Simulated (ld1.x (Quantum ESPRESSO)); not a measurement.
**PBEsol TM dataset for mercury, scalar-relativistic all-electron reference.**

* Element: Hg (Z = 80)
* Generator: ld1.x (Quantum ESPRESSO) 7.5
* Type: norm-conserving Troullier–Martins (Kleinman–Bylander form)
* Functional: PBEsol
* Relativity: scalar-relativistic
* Frozen core: [Kr] 4d10 4f14
* Valence charge: 20
* Reference configuration: 5s2 5p6 5d10 6s2 6p0
* Partial waves: 5s (bound): rc 1.40 bohr; 5p (bound): rc 1.80 bohr; 5d (bound): rc 1.55 bohr; 5f channel at -0.05 Ry: rc 1.50 bohr
* Local potential: all-electron potential smoothed inside 1.25 bohr (lloc = -1)
* Core correction: none

Occupied shells without a wave of their own: 6s. They enter only through the test configuration that unscreens the potential.

All-electron outer shells of the reference configuration (PBEsol, scalar-relativistic, ld1.x):

| shell | level (eV) | outermost node (bohr) | outermost maximum (bohr) |
| --- | --- | --- | --- |
| 4d | -348.59 | 0.20 | 0.40 |
| 5s | -118.25 | 0.47 | 0.82 |
| 4f | -95.96 | – | 0.37 |
| 5p | -66.53 | 0.51 | 0.93 |
| 5d | -9.88 | 0.55 | 1.17 |
| 6s | -6.87 | 1.08 | 2.21 |
| 6p | -0.99 | 1.28 | 3.26 |

Question: Is a potential produced?

Answer: No. ld1.x (Quantum ESPRESSO) 7.5 stopped with "run_pseudo: Errors in PS-KS equation": the pseudo-atom solver did not find the valence states with the expected number of nodes, which is the usual sign of a ghost state. Before that it printed "Warning: n=2, l=0 expected 1 nodes, found 2".

Time and hardware: the calculation behind this lasted 1.2 s of wall time on one thread (processor not recorded).
